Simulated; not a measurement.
Calculated with an electronic-structure code (gas phase, PBE0-D4/def2-TZVP geometries, no zero-point term in ΔE). CBS: MP2 limit from def2 TZ/QZ plus the TZ coupled-cluster correction, frozen cores. Functionals use def2-TZVPP. B3LYP here is the variant with VWN-RPA as its local correlation; programs differ in this. For Ge outer-core shells are correlated without core-valence functions, which leaves a few kJ/mol of doubt a bond. Scalar relativity is left out up to krypton. Each species was taken in one conformer, which may not be the lowest.

`C=[CH][GeH2][OH]` → `C[CH2][Ge][OH]`  (isomerisation)

CCSD(T)/CBS gives -47.6 kJ/mol.

Another level gave -47.4 kJ/mol. Which?
A. B3LYP-D4/def2-TZVPP
B. ωB97X-V/def2-TZVPP
C. SCS-MP2/def2-TZVPP
D. PBE-D4/def2-TZVPP

B. ωB97X-V -47.4, SCS-MP2/def2-TZVPP -33.1, PBE-D4 -66.1, B3LYP-D4 -58.2 kJ/mol.

Largest T1 diagnostic among the species: 0.014.

In def2-TZVPP, CCSD(T) changes the Hartree–Fock value by −14.2 kJ/mol (the triples alone add −0.2 kJ/mol) and MP2 changes it by −15.8 kJ/mol. From PBE to PBE0 (25 % exact exchange), in def2-TZVPP and without D4, ΔE moves by +9.0 kJ/mol.

CCSD(T)/CBS has its own doubt, a few kJ/mol and more with outer-core shells, so smaller differences from it don't rank the levels.

Wall times of runs on species here (10 atoms): PBE-D4/def2-TZVPP single point (2 runs), 1.2 to 1.9 s each; B3LYP-D4/def2-TZVPP single point (2 runs), 2.2 to 3.4 s each; PBE0-D4/def2-TZVP relaxation (2 runs), 12 to 21 s each; CCSD(T)/def2-TZVPP single point (2 runs), 29 s to 1.8 min each. They ran on 4 threads of Arm Neoverse V2 or Intel Xeon 6975P-C. The hosts were shared, and the program was a development build.
